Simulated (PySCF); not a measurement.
Br$_{4}$Ta, doublet, at a GFN2-xTB geometry (such geometries of metal compounds can be far from the true shape) (the multiplicity is a formal guess) (core potentials on Ta).

PySCF was given this input:
```python
from pyscf import gto, scf, dft

mol = gto.Mole()
mol.atom = '''
    Ta    0.00000000   -0.00000000   -0.00000000
    Br    1.62221601   -0.61570459   -1.73030567
    Br    0.20685615    0.40189462    2.40838657
    Br   -0.51326511    2.28018659   -0.73616754
    Br   -1.31580705   -2.06637663    0.05808664
'''
mol.basis = 'def2-sv(p)'
mol.ecp = {'Ta': 'def2-sv(p)'}
mol.spin = 1
mol.verbose = 4
mol.build()

mf = dft.UKS(mol)
mf.xc = 'pbe0'
mf = mf.density_fit(auxbasis='def2-universal-jkfit')
mf.kernel()
mf.analyze()
```

Give the number of basis functions at the level DF-PBE0/def2-SV(P) (PySCF).

153

What is the nuclear repulsion energy at this geometry, with the core potential on Ta?

1376.3492 Eh

Neither value depends on the functional or on the SCF state: the first follows from the basis set, the second from the geometry and the nuclear charges, that of Ta being reduced by its core potential.
